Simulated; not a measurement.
Input file for C$_{2}$H$_{6}$INSi, SMILES `N/C=C\[SiH2]I`:

```yaml
crystal:
  periodic: [false, false, false]
  atoms:
    - {symbol: N, position_ang: [-1.068595, -1.353470, 0.250206]}
    - {symbol: C, position_ang: [-0.154696, -0.745531, 1.048648]}
    - {symbol: C, position_ang: [0.691281, 0.247056, 0.704879]}
    - {symbol: Si, position_ang: [0.840495, 1.024168, -0.938520]}
    - {symbol: I, position_ang: [-1.358570, 1.821676, -1.769567]}
    - {symbol: H, position_ang: [-1.357045, -0.890675, -0.598597]}
    - {symbol: H, position_ang: [-1.770032, -1.925835, 0.682899]}
    - {symbol: H, position_ang: [-0.121889, -1.154155, 2.056122]}
    - {symbol: H, position_ang: [1.347811, 0.611565, 1.487642]}
    - {symbol: H, position_ang: [1.731570, 2.206764, -0.889174]}
    - {symbol: H, position_ang: [1.285071, 0.101434, -2.013837]}
basis:
  gaussian: {orbitals: def2-TZVPP}
correlation: {method: ccsd_t}
```

```sh
$ dft run in.yaml --threads 4 --pin off --events-out ev --progress --plain --max-ram 10444MiB
```

The program prints (abridged):

```
Functional definition: HF
  name "HF"
  cite "Fock, Z. Phys. 61, 126 (1930) doi:10.1007/BF01340294"
  parent pbe
  exchange = exact_x
  correlation = 0
1757 factors; integrals over basis functions are off by at most 8.7e-4 eV
mean field evaluation 1: about -19571.2765 eV, gradient 3.6e1 eV
mean field evaluation 2: about -19571.5116 eV, gradient 3.6e1 eV
mean field evaluation 4: about -19574.8995 eV, gradient 3.7e0 eV
mean field evaluation 8: about -19574.9516 eV, gradient 2.6e-1 eV
mean field -19574.95202345 eV, -719.3662184826 hartree, gradient 3.4e-6 eV, S^2 0.000000; 0 other end points of the search recorded, 0 dependent functions left out
12 core orbitals not correlated: weight in the atoms' cores, before any rotation towards them, 1.000 or more for the frozen orbitals, at most 0.000 for the correlated occupied ones
reference -19574.95202345 eV, -719.3662184826 hartree; 20, 20 occupied and 237, 237 virtual orbitals, 1757 factors
second order -31.44347362 eV of doubles, -0.00000000 eV of singles
cycle   1  -30.69999614 eV  change    7.4e-1 eV  update   1.1e-1
cycle   2  -31.47914841 eV  change   -7.8e-1 eV  update   3.3e-2
cycle   3  -31.59685822 eV  change   -1.2e-1 eV  update   1.6e-2
cycle   4  -31.56950071 eV  change    2.7e-2 eV  update   4.4e-3
cycle   5  -31.57046754 eV  change   -9.7e-4 eV  update   2.2e-3
cycle   6  -31.57177109 eV  change   -1.3e-3 eV  update   6.0e-4
cycle   7  -31.57119539 eV  change    5.8e-4 eV  update   2.1e-4
cycle   8  -31.57111209 eV  change    8.3e-5 eV  update   7.1e-5
cycle   9  -31.57116743 eV  change   -5.5e-5 eV  update   3.0e-5
cycle  10  -31.57116622 eV  change    1.2e-6 eV  update   1.3e-5
perturbative correction -1.12557034 eV, -0.0413639472 hartree
Total energy: -19607.64876001 eV, -720.5678013888 hartree
```

Hardware: 4 threads of an Arm Neoverse V1 on a shared host. Wall time 7.1 min, peak host memory 7.6 GiB.

MP2 recovers 96.2 % of the CCSD(T) correlation energy and the triples give 3.4 %; T1 = 0.0111.
